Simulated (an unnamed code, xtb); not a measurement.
One start relaxed at several levels (xtb for GFN2-xTB, else the unnamed code in def2-TZVP; correlated levels with the program's default frozen cores; the unnamed code runs restricted): [OH3]+, start shape: trigonal planar.

```xyz
4

O      0.0000     0.0000     0.0000
H     -0.0530     0.7382    -0.6776
H     -0.7986    -0.2194     0.5664
H      0.8516    -0.5188     0.1112
```
Charge +1, spin multiplicity 1.

The start has about D3h symmetry, which a relaxation tends to keep; saddle points are then followed down their imaginary modes, and whether a run stops on one can hang on numerical noise. Bonds are judged by distance (1.2 times the sum of covalent radii, 1.32 for bridging hydrogen, 1.5 where pieces are held stiffly; atoms across a flat four-ring of two O, N, S or halogen bridges, and doubly bridged s-block atoms, are not joined).

```tsv
level	first stationary point	lowering from it (kcal/mol)	final structure	point group	O–H bonds (Å)	lowest mode (cm⁻¹)	rough cost (core-s, shared machine)
GFN2-xTB	first-order saddle, 805i cm⁻¹	2.6	same bonds, pyramidal, angles summing to 336°	C3v	0.984	957	-
HF	first-order saddle, 596i cm⁻¹	1.0	same bonds, pyramidal, angles summing to 343°	C3v	0.961	800	3
CAM-B3LYP	first-order saddle, 545i cm⁻¹	0.9	same bonds, pyramidal, angles summing to 342°	C3v	0.980	739	10
MP2	first-order saddle, 638i cm⁻¹	1.6	same bonds, pyramidal, angles summing to 337°	C3v	0.981	847	10
CCSD(T)	first-order saddle, 657i cm⁻¹	1.8	same bonds, pyramidal, angles summing to 337°	C3v	0.981	870	30
```
